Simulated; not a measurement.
Bk59+, 38 electrons, occupied as [Kr] 4d2 (the NIST ground configuration).

Method: scalar-relativistic Kohn-Sham, BLYP, spin-polarised, spherical densities, finite nucleus; open shells are filled with parallel spins first (spin-orbit coupling, left out, can overturn this in heavy ions); Fermi nuclear charge, rms radius 5.82 fm (estimated from 0.836 A^(1/3) + 0.57 fm); computed with a radial shooting solver on a logarithmic mesh with Libxc functionals.

Energy parts (eV):
| part | energy |
|---|---|
| total | -796075.41 |
| kinetic | 972119.24 |
| electron-nucleus | -1899291.51 |
| Hartree | 141490.41 |
| exchange-correlation | -10393.55 |

Orbitals (lengths in bohr, moments of r in powers of bohr):
orbital,occ.,eigenvalue (eV),<r>
1s up,1,-135470.1,0.01260
1s down,1,-135470.0,0.01260
2s up,1,-28601.80,0.05280
2s down,1,-28598.41,0.05280
2p up,3,-23936.80,0.04994
2p down,3,-23933.83,0.04993
3s up,1,-9741.592,0.1349
3s down,1,-9739.770,0.1349
3p up,3,-8449.772,0.1396
3p down,3,-8447.731,0.1396
3d up,5,-7452.187,0.1268
3d down,5,-7449.200,0.1268
4s up,1,-4591.057,0.2703
4s down,1,-4581.856,0.2703
4p up,3,-4116.804,0.2850
4p down,3,-4107.690,0.2850
4d up,2,-3719.957,0.2824
4d down,0,-3710.828,0.2825
5s up,0,-2657.553,0.4617
5s down,0,-2652.884,0.4625
5p up,0,-2441.802,0.4877
5p down,0,-2437.774,0.4887

The highest occupied level is 4d up at -3720.0 eV. The electron density at the nucleus is 1.055e+07 e/bohr^3 (large components only).

Time and hardware: the run behind this took 0.27 s on one thread (processor not recorded).
